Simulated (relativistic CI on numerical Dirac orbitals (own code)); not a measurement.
Computed by Dirac-Coulomb-Breit CI, separate exchange-only KLI orbitals for each configuration, model QED, unscaled Slater integrals (own radial code, finite nucleus).

The strongest absorption lines from the ground level of an ion, among the configurations computed and to levels below about 4940 eV (vacuum wavelength in Å, gf): 2.6849 (1.2), 2.6862 (0.75), 2.6875 (0.41), 5.8467 (1.1), 6.0082 (1.1), 15.433 (0.84), 15.499 (0.52), 15.504 (1.2).

Question: Which ion is it?
A. Md⁸³⁺
B. Mc⁹⁵⁺
C. Fr⁶⁷⁺
D. Md⁸¹⁺

Answer: D. Md⁸¹⁺ has 20 electrons and the ground level 3s2 3p6 3d2 3F_2; the strongest line goes to 3s2 3p5 3d2 4s 3G°_3. The pattern of lines fixes the number of electrons, and along that sequence the line energies rise steadily with the charge (about as its square where n changes within one kind of shell, about linearly where n is kept but much faster in heavy ions where fine structure, which grows about as Z⁴, sets the gap, and irregularly where shells cross), which fixes Z. Configurations outside the model, such as inner-shell arrays, can give stronger lines. At this charge energies of transitions that change n are usually good to better than 1 %, and those within a shell (Δn = 0) to a few per cent.

LS names give the leading component of a level, which can be under half, so a name can repeat, a term be missing and a line seem to break the LS rules.

Cost: the run behind this took 0.94 s (wall time) on one thread of Arm Neoverse V2. The host was shared with other jobs.
